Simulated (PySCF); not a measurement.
# Fine-structure interval of Th⁷³⁺ by level of theory

Th⁷³⁺ [Ne] 3s2 3p5 [3p1/2^2 3p3/2^3, M_J = 3/2] → Th⁷³⁺ [Ne] 3s2 3p5 [3p1/2^1 3p3/2^4, M_J = 1/2], as a difference of total energies. Calculation: PySCF 2.14, in an uncontracted even-tempered set (17 s from 28 bohr⁻², ratio 2.4; 15 p from 36 bohr⁻², ratio 2.4; 4 d from 130 bohr⁻², ratio 2.6; 4 f from 190 bohr⁻², ratio 2.6); the two-component X2C-1e Hamiltonian. Correlated levels: 1s2 frozen; the 50 highest virtual spinors dropped. "Screened" scales the spin-orbit matrix elements by Boettger's factors to mimic the two-electron term; Breit and QED terms are absent.

| method | fine-structure interval (cm⁻¹) |
| --- | --- |
| GHF (screened spin-orbit) | 7430100 |
| GMP2 (screened spin-orbit) | 7430600 |
| GHF (bare spin-orbit) | 7631200 |
